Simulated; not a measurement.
The numbers below are computed, except where a source is named.
Question: These are the eigenvalues of the occupied orbitals of an atom or ion with whole-number occupations (eV). Code: a radial shooting solver on a logarithmic mesh with Libxc functionals. Model: Dirac Kohn-Sham, BLYP, spin-unpolarised, spherical densities, finite nucleus; Fermi nuclear charge, rms radius of each element as measured or else 0.836 A^(1/3) + 0.57 fm.

| orbital | eigenvalue |
|---|---|
| 1s1/2 | -142341.1 |
| 2s1/2 | -27622.75 |
| 2p1/2 | -26763.67 |
| 2p3/2 | -20916.52 |
| 3s1/2 | -7297.211 |
| 3p1/2 | -6894.457 |
| 3p3/2 | -5518.042 |
| 3d3/2 | -4882.527 |
| 3d5/2 | -4618.061 |
| 4s1/2 | -2086.437 |
| 4p1/2 | -1898.265 |
| 4p3/2 | -1524.198 |
| 4d3/2 | -1226.624 |
| 4d5/2 | -1160.176 |
| 4f5/2 | -768.2695 |
| 4f7/2 | -749.7855 |
| 5s1/2 | -624.7664 |
| 5p1/2 | -546.4473 |
| 5p3/2 | -447.8077 |
| 5d3/2 | -331.8358 |
| 5d5/2 | -316.7282 |
| 6s1/2 | -227.8973 |
| 6p1/2 | -200.0324 |
| 5f5/2 | -184.2021 |
| 6p3/2 | -176.0369 |

Which element is it, and in what charge state? The configuration may be excited.

Answer: Z = 100, fermium, charge +11: Fm11+ in [Hg] 5f(5/2: 6, 7/2: 0) 6p(1/2: 2, 3/2: 1). The list shows which subshells hold electrons but not how many an open one holds; the 1s level, -5230.9 hartree, gives Z - s = 102.3 by -(Z - s)^2/2, which with screening and relativity narrows Z to a few neighbours, and the depths of the outer levels then fix element, charge and occupations together.

Time and hardware: the calculation behind this took 0.24 s on one thread (processor not recorded).
